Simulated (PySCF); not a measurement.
**Removing an electron from SnH2MeEt**

Species: SnH2MeEt, C₃H₁₀Sn.
Z-matrix (Å and degrees, PBE0-D3(BJ)/def2-SVP geometry), rows numbered from 1:
```
Sn
H   1  1.7229
H   1  1.7228  2  108.17
C   1  2.1543  2  109.57  3  -119.61
H   4  1.0990  1  110.29  2    56.00
H   4  1.0993  1  110.06  2   -64.01
H   4  1.0993  1  110.11  2   176.05
C   1  2.1650  2  109.09  3   118.71
C   8  1.5226  1  113.76  2   -64.00
H   8  1.1021  1  107.23  2   172.68
H   8  1.1022  1  106.84  2    58.90
H   9  1.1030  8  111.71  1  -179.94
H   9  1.1018  8  111.85  1   -59.93
H   9  1.1019  8  111.84  1    60.12
```

Level: wB97X-D/def2-SVPD (PySCF). Frontier orbitals with their largest atomic shares (Löwdin; up to four atoms above 4 %):

| orbital | ε (eV) | main atoms |
| --- | --- | --- |
| HOMO−3 | -11.70 | C9 28 %, C8 25 %, H13 11 %, H14 11 % |
| HOMO−2 | -10.39 | Sn1 38 %, H3 26 %, H2 24 %, C8 4 % |
| HOMO−1 | -10.07 | C4 34 %, Sn1 28 %, H2 10 %, H3 9 % |
| HOMO | -9.38 | ? |
| LUMO | 1.82 | Sn1 58 %, C4 8 %, H2 6 %, H3 6 % |
| LUMO+1 | 2.08 | Sn1 24 %, C9 14 %, C4 13 %, H2 8 % |
| LUMO+2 | 2.37 | Sn1 29 %, C8 15 %, C4 11 %, H3 10 % |

Question: What vertical ionisation energy does ΔSCF give, and how far is −ε(HOMO) from it?

Answer: ΔSCF: 9.55 eV (922 kJ/mol; threshold wavelength 130 nm); ⟨S²⟩ of the doublet left behind is 0.757, against 0.75 for a pure doublet. −ε(HOMO) is 9.38 eV, 0.17 eV below it. In exact Kohn–Sham theory the two would be equal; wB97X-D (range-separated hybrid) comes within 0.17 eV of that here.

Question: On which atoms does the HOMO lie?

Answer: C8 (carbon bonded to C, Sn and 2 H) 35 %, Sn1 (tin bonded to 2 C and 2 H) 21 %, C9 (carbon bonded to C and 3 H) 11 %, C4 (carbon bonded to Sn and 3 H) 9 %, so no atom holds as much as 40 %. The HOMO−1 lies 0.69 eV lower.

Question: With α = 80.9 au, estimate the like-pair dispersion coefficient by London's formula C6 = (3/4)α²I.

Answer: I = 0.3510 Eh, so C6 ≈ 1720 au, a rough estimate.

Question: What total energies stand behind the ΔSCF value?

Answer: E(N) = -334.56035 Eh and E(N − 1) = -334.20935 Eh at the same geometry, 0.35100 Eh apart.

One conformer (not necessarily the lowest) at the PBE0-D3(BJ)/def2-SVP geometry, without solvent, vibrations or thermal averaging. Atoms past krypton carry effective core potentials; spin–orbit coupling is left out.

These values come from a run that also computed excited states and ΔSCF ions. Hardware: an AMD EPYC with one thread, no GPU, shared host. Cost: 3.9 min wall (with the writing of density and orbital grids), 0.90 GiB resident at most.

The pairwise dispersion term of wB97X-D wasn't added to the energies; at a given geometry it leaves orbitals and properties as they are.
